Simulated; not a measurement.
The numbers below are computed, except where a source is named.
Correlation energies from several functionals, in hartree. Species: No2+ [Rn] 5f14; Ne [Ne]; Tc [Kr] 4d5 5s2; Ge4+ [Ar] 3d10; Sr8+ [Ar] 3d10 4s2. Level of theory: non-relativistic Kohn-Sham, PBE, spin-polarised, spherical densities, point nucleus (a radial shooting solver on a logarithmic mesh with Libxc functionals). Every spin shell is full or empty, so the densities are truly spherical. Functionals are evaluated on that one density, not self-consistently.

| functional | No2+ | Ne | Tc | Ge4+ | Sr8+ |
|---|---|---|---|---|---|
| PW92 | -10.912 | -0.74030 | -3.9374 | -2.6717 | -3.0177 |
| Wigner | -5.4573 | -0.51481 | -2.1822 | -1.5131 | -1.6302 |
| PBE | -6.5833 | -0.34699 | -2.1461 | -1.4087 | -1.5502 |
| PBEsol | -7.3222 | -0.40839 | -2.4443 | -1.6082 | -1.7772 |
| LYP | -5.6083 | -0.38302 | -2.0792 | -1.4042 | -1.5596 |
| PW91 | -7.0393 | -0.37838 | -2.3253 | -1.5327 | -1.7001 |
| AM05 | -10.341 | -0.66533 | -3.6544 | -2.4679 | -2.7907 |
| OP (B88) | -5.5386 | -0.37738 | -2.0034 | -1.3753 | -1.5137 |
| revTPSS | -6.6242 | -0.36123 | -2.1790 | -1.4299 | -1.5728 |
| SCAN | -6.6441 | -0.34404 | -2.1605 | -1.4008 | -1.5570 |
| r2SCAN | -6.6479 | -0.34622 | -2.1775 | -1.4093 | -1.5697 |
| Tao-Mo | -6.4668 | -0.31120 | -2.0637 | -1.3462 | -1.4873 |

Run times: 5 timed runs behind this took 0.12 to 0.38 s of wall time each (median 0.18 s), on one thread (processor not recorded).
